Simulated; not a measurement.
Reactions of `O=C(O)C[SiH2]F`.

Program: an electronic-structure code. Geometries: PBE0-D4/def2-TZVP. ΔE: electronic, gas phase. CCSD(T)/CBS adds triple-zeta CCSD(T) − MP2 to the extrapolated MP2 energy (def2 sets, frozen cores). This one scheme is used for every species. For Ge, Se outer-core shells are correlated without core-valence functions, which leaves a few kJ/mol of doubt a bond. Scalar relativity is left out up to krypton. Each species was taken in one conformer, which may not be the lowest.

```csv
reaction,CCSD/CBS(def2) (eV),HF/CBS(def2) (eV)
`O=C(O)C[SiH2]F` + `C[SiH2]O[SiH3]` → `C[SiH2]O[SiH2]F` + `O=C(O)C[SiH3]`,-0.20,-0.19
`O=C(O)C[SiH2]F` + CH₃NH₂ → `NC[SiH2]F` + `CC(=O)O`,0.07,0.06
`O=C(O)C[SiH2]F` + H₂Se → `O=C(O)[SeH]` + `C[SiH2]F`,0.10,0.18
`O=C(O)C[SiH2]F` + `N[SiH3]` → `F[SiH2]N[SiH3]` + `CC(=O)O`,-0.86,-0.96
`O=C(O)C[SiH2]F` + `[BH2][GeH2][OH]` → `[BH2][GeH2][O][SiH2]F` + `CC(=O)O`,-1.36,-1.60
`O=C(O)C[SiH2]F` + `C[SiH2][GeH3]` → `C[SiH2][SiH2]F` + `O=C(O)[CH2][GeH3]`,0.40,0.39
`O=C(O)C[SiH2]F` + `O[SiH2][SiH3]` → `O=C(O)O[SiH2][SiH3]` + `C[SiH2]F`,-0.21,-0.35
`O=C(O)C[SiH2]F` + `CO[SiH2]BO` → `OB[SiH2][SiH2]F` + `COCC(=O)O`,1.89,1.98
`O=C(O)C[SiH2]F` + `COC1(O)BC1` → `OC1([SiH2]F)BC1` + `COCC(=O)O`,0.41,0.42
`O=C(O)C[SiH2]F` + `F[SiH2]F` → `F[SiH2]C[SiH](F)F` + `O=CO`,-0.37,-0.30
```

(1) Give the CCSD(T)/CBS values in the same order. (Estimate.)

Largest T1 diagnostic: 0.016, for `O=CO`.

Results:

(1) The program gave: -0.21, 0.08, 0.07, -0.85, -1.33, 0.40, -0.21, 1.85, 0.40, -0.37 eV.

Wall-clock times of runs on species here (3 to 13 atoms): PBE0-D4/def2-TZVP relaxation (27 runs), 2.6 s to 4 min each on 2 to 4 threads, plus one NVIDIA H100 GPU for 2 of the runs; PBE0-D4/def2-TZVP vibrational analysis (17 runs), 4.1 s to 6.1 min each on 2 to 4 threads, plus one NVIDIA H100 GPU for one of the runs. They ran on various AMD EPYC, Arm Neoverse and Intel Xeon processors (where recorded). Some hosts and some GPUs were shared with other jobs. The program was a development build.
